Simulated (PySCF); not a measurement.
An unknown is described by computed data only.

Formula: C8H12.

* UV, first state: lowest singlet excitation: 5.00 eV (248 nm, f = 0.322) [TDDFT PBE0/def2-SVPD]
* 13C NMR: chemical shifts (computed TMS as zero) by class: 153.8 (2 C), 140.5 (2 C), 121.1 (2 C), 25.0 (2 C) ppm [GIAO PBE0/pcSseg-1]
* Dipole: 0.14 D [PBE0/def2-SVPD]
* Polarisability: 100.0 au [PBE0/def2-SVPD]
* Rotational structure: rotational constants A, B, C: 3.468, 1.314, 1.268 GHz [GFN2-xTB]
* 1H NMR: chemical shifts (computed TMS as zero) by class: 6.62 (2 H), 5.42 (2 H), 5.15 (2 H), 2.07 (6 H) ppm [GIAO PBE0/pcSseg-1]
* Triplet: lowest triplet excitation (Tamm–Dancoff): 3.31 eV [TDA PBE0/def2-SVPD]

Electronic properties: PySCF, gas phase, density fitting. Levels stand in brackets. The structure is a single GFN2-xTB conformer in the gas phase; no vibrational or solvent corrections. Each NMR value is the plain mean over a class of atoms that symmetry, rotation or inversion makes alike.

Q: Propose a structure and show how it fits.

A: Numbering: `[CH2:1]=[C:2]([CH3:3])/[CH:4]=[CH:5]\[C:6](=[CH2:7])[CH3:8]`. Its formula, C8H12, gives 3 degrees of unsaturation: 0 rings and 3 π bonds in the structure found. 8 carbons fall into 4 classes; from least to most shielded: fully substituted alkene carbon [C2/C6] (153.8 ppm, 2 C), alkene CH carbon [C4/C5] (140.5 ppm, 2 C), terminal =CH2 carbon [C1/C7] (121.1 ppm, 2 C), allylic carbon [C3/C8] (25.0 ppm, 2 C). Hydrogen classes from least to most shielded: 2 H on 2 alkene CH carbons, C4/C5 (6.62 ppm), 2 H on 2 terminal =CH2 carbons, C1/C7 (5.42 ppm), 2 H on 2 terminal =CH2 carbons, C1/C7 (5.15 ppm), 6 H on 2 allylic carbons, C3/C8 (2.07 ppm, a mean of values up to 0.8 ppm apart in this geometry). S1 is mainly HOMO→LUMO (weight 0.96); the largest Löwdin shares of the orbital it empties are 0.18 on each of 2 atoms of one kind (alkene CH carbon), 0.15 on a terminal =CH2 carbon and 0.13 on a terminal =CH2 carbon, of the orbital it fills 0.17 on each of 2 atoms of one kind (alkene CH carbon), 0.12 on a terminal =CH2 carbon and 0.11 on a terminal =CH2 carbon. By its constants the optimised geometry is an asymmetric top. Structure: `C=C(C)/C=C\C(=C)C`. Computed isomers that give other values at the same levels: `C=C1C=C1C(C)(C)C` (13C chemical shifts (computed TMS as zero) by class: 162.2 (1 C), 129.4 (1 C), 127.1 (1 C), 62.3 (1 C), 34.2 (1 C), 28.9 (3 C) ppm); `CCCC1=CC=CC1` (13C chemical shifts (computed TMS as zero) by class: 160.1 (1 C), 140.1 (1 C), 139.0 (1 C), 134.3 (1 C), 46.2 (1 C), 39.3 (1 C), 32.2 (1 C), 17.6 (1 C) ppm); `CCC1=CCC=CC1` (13C chemical shifts (computed TMS as zero) by class: 144.9 (1 C), 132.0 (1 C), 131.6 (1 C), 125.6 (1 C), 37.8 (1 C), 32.2 (1 C), 31.8 (1 C), 16.5 (1 C) ppm). The assignments are read from this structure; whether some other isomer fits the data as well wasn't checked.

Shape of the structure used: `[CH2:1]=[C:2]([CH3:3])/[CH:4]=[CH:5]\[C:6](=[CH2:7])[CH3:8]`: C1–C2–C4–C5 -131°, C4–C5–C6–C7 -133°.

Wall time of the runs with 20 atoms in the input: PBE0/pcSseg-1 NMR shielding (4 runs), 24 to 96 s each; TDDFT PBE0/def2-SVPD, 1.7 min. They ran on one thread of AMD EPYC or Intel Xeon at 2.7 GHz (where recorded). This isn't a like-for-like benchmark. Some hosts were shared with other jobs.
